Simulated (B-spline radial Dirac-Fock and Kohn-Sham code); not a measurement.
Core and valence levels of Mt³²⁺

System: meitnerium as Mt³²⁺ in the configuration [Xe] 4f14 5d9 (predicted ground configuration); nuclear rms radius 6.0196 fm (A = 277).

Method: multi-electron Dirac-Fock with separately optimised hole states, Breit and Lamb-shift corrections added in first order. Computed with a B-spline atomic structure program. No correlation. Energies are counted from the vacuum level. Subshells whose hole state is unreliable or did not converge are left out.

All terms are in eV, carry their sign (relaxation lowers the binding energy) and add up to the binding energy; ⟨r⟩ is the mean radius of the orbital in the initial state.

| subshell | −ε (Koopmans) | relaxation | Gaunt | retardation | QED | binding energy | ⟨r⟩ (bohr) |
| --- | --- | --- | --- | --- | --- | --- | --- |
| K (1s) | 179758.7 | -109.86 | -983.99 | 95.31 | -477.08 | 178283.1 | 0.010 |
| L1 (2s) | 37023.9 | -58.78 | -134.20 | 11.42 | -89.18 | 36753.1 | 0.042 |
| L2 (2p1/2) | 35973.6 | -66.48 | -221.39 | 16.80 | -16.55 | 35686.0 | 0.033 |
| L3 (2p3/2) | 26672.0 | -55.38 | -123.82 | 32.72 | -13.23 | 26512.3 | 0.046 |
| M1 (3s) | 10640.0 | -28.43 | -29.38 | 2.77 | -20.34 | 10564.7 | 0.112 |
| M2 (3p1/2) | 10145.9 | -30.58 | -46.76 | 2.74 | -4.34 | 10067.0 | 0.104 |
| M3 (3p3/2) | 7891.8 | -24.91 | -25.68 | 7.11 | -3.91 | 7844.4 | 0.127 |
| M4 (3d3/2) | 7135.6 | -29.13 | -20.11 | 2.13 | 1.16 | 7089.6 | 0.108 |
| N1 (4s) | 3699.5 | -9.31 | -7.97 | 0.79 | -5.78 | 3677.3 | 0.240 |
| N2 (4p1/2) | 3461.9 | -9.72 | -12.50 | 0.72 | -1.10 | 3439.3 | 0.236 |
| N3 (4p3/2) | 2813.8 | -7.24 | -6.33 | 1.93 | -1.05 | 2801.1 | 0.276 |
| N4 (4d3/2) | 2445.7 | -7.81 | -4.28 | 0.41 | 0.36 | 2434.3 | 0.268 |
| N6 (4f5/2) | 1854.7 | -8.58 | -0.96 | -0.04 | 0.41 | 1845.6 | 0.257 |
| N7 (4f7/2) | 1823.2 | -8.22 | -0.26 | -0.02 | 0.29 | 1815.0 | 0.263 |
| O1 (5s) | 1586.1 | -1.67 | -2.51 | 0.25 | -1.79 | 1580.4 | 0.467 |
| O2 (5p1/2) | 1476.1 | -1.68 | -3.75 | 0.21 | -0.32 | 1470.6 | 0.473 |
| O3 (5p3/2) | 1276.3 | -1.15 | -1.90 | 0.62 | -0.32 | 1273.5 | 0.538 |
| O4,5 (5d) | 1088.5 | -1.04 | -0.92 | 0.15 | 0.07 | 1086.7 | 0.573 |

For the deepest level, K (1s), the Breit terms make up -0.498 % of the binding energy, QED -0.268 % and orbital relaxation -0.062 %.

Going to the tabulated ground configuration of the next ion removes an electron from O4,5 (5d), computed at 1086.7 eV. NIST lists 1072 ± 4 eV as the ionisation energy of this species (theoretical), -14.73 eV from the computed value. Where a p, d or f shell is open in either ion the computed value averages over both j values and all terms, while the table refers to the lowest levels; that difference holds spin-orbit splitting (largest in heavy or highly charged ions), term energies where several electrons share open shells, and correlation, and it can reach 10 % or more.
